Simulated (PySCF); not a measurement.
Spin states and ions at one geometry of Ra(CN)2

PySCF 2.14.0, RKS BP86, Ra CRENBL with ECP78, C def2-SVP, N def2-SVP; non-relativistic Hamiltonian with scalar-relativistic core potentials where named; density fitting; no spin-orbit coupling; singlets restricted, open shells unrestricted. The geometry is relaxed for charge 0, singlet, vacuum:

```xyz
5

Ra   -0.4242    1.1342    0.0000
C     0.0698   -0.1867    2.3402
N     0.2188   -0.5852    3.4436
C     0.0698   -0.1867   -2.3402
N     0.2188   -0.5852   -3.4436
```

Energies count from the relaxed state; an electron taken off or put on is at rest in vacuum. Charges and spins are Mulliken's.

| state | energy (eV) | spin squared | charge on Ra1 (e) | spin on Ra1 (e) | dipole about the centre of mass (D) |
| --- | --- | --- | --- | --- | --- |
| charge 0, singlet, vacuum | 0.00 | 0.00 | 1.23 | 0.00 | 9.91 |
| charge 0, triplet, vacuum | 3.99 | 2.00 | 0.67 | 1.05 | 2.05 |
| charge +1, doublet, vacuum | 9.10 | 0.75 | 1.59 | 0.06 | 5.35 |

Problem. What does the state charge -1, doublet, vacuum give?

Solution. energy (eV) -1.43, spin squared 0.75, charge on Ra1 (e) 0.31, spin on Ra1 (e) 0.99, dipole about the centre of mass (D) 3.39.

With an electron taken off (doublet) the charges change, summed by element, by Ra +0.36 e, C +0.29 e, N +0.35 e. The vertical ionisation energy is 9.10 eV, against −ε(HOMO) = 6.38 eV of the relaxed state. The level lies 2.7 eV too high, as is usual for semilocal functionals and global hybrids, which keep a self-interaction error.

With an electron put on (doublet) the charges change, summed by element, by Ra -0.93 e, C +0.06 e, N -0.14 e. The vertical electron affinity is 1.43 eV, against −ε(LUMO) = 2.76 eV of the relaxed state. The basis has no diffuse functions, which an added electron needs. The added electron's level lies above zero.

Open shells may have lower solutions than those found. Hard to converge, so the more doubtful: charge 0, triplet, vacuum; charge +1, doublet, vacuum.

No frequency check is given that shows the relaxed geometry to be a minimum, and it was reached by following one of several unstable modes of a saddle point.

Timing: 6 timed runs behind this (inputs of 5 atoms) needed 3.3 s to 1.8 min of wall time each (median 27 s), on 2 threads of Arm Neoverse N1. The hosts were shared with other jobs.
